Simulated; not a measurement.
`[CH3][Al]([CH3])[OH]` + `C[NH][InH][OH]` → `C[N](C)[InH][OH]` + `[CH3][AlH][OH]`  (substitution at a C–Al bond)

Program: an electronic-structure code. Geometries: PBE0-D4/def2-TZVP. ΔE: electronic, gas phase. CBS: MP2 limit from def2 TZ/QZ plus the TZ coupled-cluster correction, frozen cores. Elements past krypton have def2 core potentials. For In outer-core shells are correlated without core-valence functions, which leaves a few kJ/mol of doubt a bond. Each species was taken in one conformer, which may not be the lowest.

```tsv
species	CCSD(T)/CBS(def2) energy (Eh)
`[CH3][Al]([CH3])[OH]`	-397.58789
`C[NH][InH][OH]`	-361.35799
`C[N](C)[InH][OH]`	-400.60971
`[CH3][AlH][OH]`	-358.31021
```

(1) Work out ΔE.

Largest T1 diagnostic among the species: 0.016.

## Answers

(1) ΔE = (-400.60971) + (-358.31021) − (-397.58789) − (-361.35799) = 0.02596 Eh = +68.2 kJ/mol.

The D4 term adds −4.2 kJ/mol with B3LYP and −2.1 kJ/mol with PBE0; it sums over pairs of atoms, weighted by their polarisabilities, and B3LYP, whose exchange is more repulsive, gets the larger term.

B3LYP here is the variant with VWN-RPA as its local correlation; programs differ in this.

Wall times of runs on species here: PBE0-D4/def2-TZVP vibrational analysis (3 runs), 60 s to 4.7 min each. They ran on 2 threads of AMD EPYC 7R13 (where recorded), plus one NVIDIA H100 GPU for one of the runs. Some shared hosts and GPUs; development build.
